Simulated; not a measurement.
A set of 12 reactions (substitution), with CCSD(T)/CBS values in kJ/mol:

```tsv
reaction	ΔE
`[CH3][GeH]([CH3])[Br]` + `O[Si](O)([SiH3])Br` → `CO[Si](O)([SiH3])Br` + `[CH3][GeH2][Br]`	94.9
`[CH3][Al]([CH3])[CH2]F` + `N[SiH3]` → `FCN[SiH3]` + `[CH3][AlH][CH3]`	13.6
`C=CCCCCCC` + `[NH2][Ga]([NH2])[OH]` → `C[O][Ga]([NH2])[NH2]` + `C=CCCCCC`	62.1
`C[S][Sn][NH2]` + `[OH][Sn][F]` → `C[O][Sn][F]` + `[NH2][Sn][SH]`	26.5
`[CH3][Ge]([NH2])([OH])[F]` + `[SiH3]O[SiH2]S` → `CS[SiH2]O[SiH3]` + `[NH2][GeH]([OH])[F]`	57.4
`[CH3][Ge]([CH3])([F])[Cl]` + `C[S][Hf]([OH])([F])[Cl]` → `C[O][Hf]([F])([Cl])[S]C` + `[CH3][GeH]([F])[Cl]`	92.9
`C[Si@@H](O)[Si@H](O)Cl` + `[OH][Y]([OH])[OH]` → `C[O][Y]([OH])[OH]` + `O[SiH2][SiH](O)Cl`	103.2
`[CH3][SbH][C](C)=O` + `[OH][GeH3]` → `CC(=O)[O][GeH3]` + `[CH3][SbH2]`	-52.4
`C=C(C)OC` + HBr → `C=C(Br)OC` + CH₄	32.7
`[CH3][GeH2][SH]` + `OCS` → `COCS` + `[SH][GeH3]`	66.4
`C[Se]B(C)F` + `C=N` → `C=NC` + `C[Se]BF`	65.8
`CB(C)C` + `NC(O)(O)F` → `COC(N)(O)F` + `CBC`	96.2
```

Calculated with an electronic-structure code (gas phase, PBE0-D4/def2-TZVP geometries, no zero-point term in ΔE). CCSD(T)/CBS adds triple-zeta CCSD(T) − MP2 to the extrapolated MP2 energy (def2 sets, frozen cores). This one scheme is used for every species. DFT in def2-TZVPP. B3LYP here is the variant with VWN-RPA as its local correlation; programs differ in this. def2 core potentials past Kr. For Br, Ga, Ge, Hf, Sb, Se, Sn, Y outer-core shells are correlated without core-valence functions, which leaves a few kJ/mol of doubt a bond. Scalar relativity is left out up to krypton. Each species was taken in one conformer, which may not be the lowest.

Q: Give the mean, mean absolute and largest difference (level minus CCSD(T)/CBS, kJ/mol) for: PBE0-D4, B3LYP-D4, ωB97X-V, ωB97M-V, r2SCAN, PBE0, B3LYP, MP2/def2-TZVPP, SCS-MP2/def2-TZVPP, CCSD/def2-TZVPP, CCSD(T)/def2-TZVPP, HF/def2-QZVPP, MP2/def2-QZVPP, MP2/CBS(def2). (An estimate is asked.)

A: the program gave:
```csv
level,mean,mean absolute,largest
PBE0-D4,-3.9,4.3,-11.1
B3LYP-D4,-7.3,7.3,-11.1
ωB97X-V,-6.9,7.2,-18.7
ωB97M-V,-3.3,3.7,-14.9
r2SCAN,-4.2,4.4,-11.2
PBE0,-4.3,4.6,-12.9
B3LYP,-7.9,7.9,-14.2
MP2/def2-TZVPP,0.8,2.7,6.9
SCS-MP2/def2-TZVPP,-3.8,3.8,-6.8
CCSD/def2-TZVPP,-3.2,4.5,-12.5
CCSD(T)/def2-TZVPP,-3.1,3.5,-8.6
HF/def2-QZVPP,-11.8,13.8,-33.7
MP2/def2-QZVPP,2.6,3.5,7.3
MP2/CBS(def2),3.9,4.8,8.3
```

The largest T1 diagnostic in the set is 0.018, for `[OH][Sn][F]` (customary mark 0.02).

CCSD(T)/CBS is a level of theory with its own doubt, and the functionals carry their triple-zeta basis error, so these figures describe this set and don't rank the functionals.

Wall-clock times of runs on species here (2 to 24 atoms): PBE0-D4/def2-TZVPP single point (48 runs), 0.25 to 12 s each on 2 to 4 threads, plus one NVIDIA H100 GPU for 6 of the runs; wB97X-V/def2-TZVPP single point (48 runs), 0.75 to 27 s each on 2 to 4 threads, plus one NVIDIA H100 GPU for 6 of the runs; CCSD(T)/def2-QZVPP single point (9 runs), 4.8 to 86 s each on 2 to 4 threads, plus one NVIDIA H100 GPU for 3 of the runs; PBE0-D4/def2-TZVP vibrational analysis (33 runs), 1.7 s to 8.5 min each on 2 to 4 threads. They ran on various AMD EPYC, Arm Neoverse and Intel Xeon processors (where recorded). Some hosts and some GPUs were shared with other jobs. The program was a development build.
